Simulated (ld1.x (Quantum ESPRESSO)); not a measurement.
# Tm (Z = 69) PAW: all-electron and pseudo phase curves

* Element: thulium (Tm)
* Generator: ld1.x (Quantum ESPRESSO) 7.5
* Type: PAW
* Functional: PBE
* Relativity: fully relativistic
* Frozen core: [Kr] 4d10 5s2
* Valence charge: 21
* Reference configuration: 4f13 5p6 5d0 6s0 6p0 (charge +2)
* Partial waves: 6s (bound, empty): rcut 1.55, rcutus 1.60 bohr; 6s channel at -0.6 Ry: rcut 1.55, rcutus 1.60 bohr; 5p (bound): rcut 2.20, rcutus 2.55 bohr; 6p (bound, empty): rcut 2.20, rcutus 2.55 bohr; 5d (bound, empty): rcut 2.05, rcutus 2.45 bohr; 5d channel at -0.45 Ry: rcut 2.05, rcutus 2.45 bohr; 4f (bound): rcut 0.95, rcutus 1.00 bohr; 4f channel at -0.05 Ry: rcut 0.95, rcutus 1.00 bohr
* Local potential: all-electron potential smoothed inside 1.20 bohr (lloc = -1)
* Core correction: a·sin(br)/r model core, default radius (ld1.x builds one for every PAW set, though the input has nlcc=.false.)
* Augmentation charge: BESSEL, radius 0.95 bohr

Open shells are filled in proportion to 2j + 1 (rel_dist='average').

The phase is arctan(r·u′/u) with u = r·R(r), unwrapped; energies in Ry, scanned from -5 to 5 Ry. A pole is an energy at which the radial function vanishes at the test radius. The pseudo phase is shifted by a multiple of π to meet the all-electron one at the reference energy, and phase errors are pseudo minus all-electron; the curves can meet again beyond the range given. Levels narrower than the energy grid can be missing from the lists of poles.

```tsv
channel	radius (bohr)	reference energy (Ry)	poles, all-electron	poles, pseudo	unbroken range about the reference energy with phases within 0.05 rad	phase error 1 Ry above the reference energy (rad)
s	2.75	-1.11	-4.94, 1.82	-4.97, 1.83	above -4.9	-0.000
p1/2	2.75	-0.80	-3.22, 3.03	-3.20, -2.38, 1.22	-1.7 to -0.4	-0.424
p3/2	2.75	-0.75	-2.73, 3.55	-2.45, 1.29	-1.9 to -0.3	-0.660
d3/2	2.75	-1.00	-0.18	-0.18, 4.85	below 1.9	-0.000
d5/2	2.75	-0.98	-0.10	-0.10, 4.79	below 2.0	-0.000
f5/2	2.75	-1.34	-1.31, 3.02	-1.31, 3.02	the whole range	-0.000
f7/2	2.75	-1.25	-1.22, 3.05	-1.22, 3.05	the whole range	-0.000
```

The ghost test of this file was not conclusive.

Phases in the f7/2 channel:

```csv
E (Ry),all-electron,pseudo
-5.00,1.405,1.405
-4.74,1.401,1.401
-4.48,1.396,1.396
-4.22,1.391,1.391
-3.96,1.385,1.385
-3.70,1.378,1.378
-3.44,1.371,1.371
-3.18,1.362,1.362
-2.92,1.353,1.353
-2.66,1.341,1.341
-2.40,1.328,1.328
-2.14,1.312,1.312
-1.88,1.289,1.289
-1.62,1.253,1.253
-1.36,1.101,1.101
-1.10,-1.794,-1.794
-0.84,-1.883,-1.883
-0.58,-1.940,-1.940
-0.32,-2.005,-2.005
-0.06,-2.095,-2.095
0.20,-2.236,-2.236
0.46,-2.481,-2.482
0.72,-2.932,-2.933
0.98,-3.558,-3.559
1.24,-4.030,-4.031
1.50,-4.288,-4.289
1.76,-4.435,-4.436
2.02,-4.528,-4.529
2.28,-4.593,-4.593
2.54,-4.641,-4.642
2.80,-4.680,-4.681
3.06,-4.713,-4.714
3.32,-4.743,-4.744
3.58,-4.772,-4.772
3.84,-4.801,-4.801
4.10,-4.832,-4.832
4.36,-4.866,-4.867
4.62,-4.909,-4.910
4.88,-4.964,-4.967
```

Cost: the calculation behind this took 2.3 s (wall time) on one thread (processor not recorded).
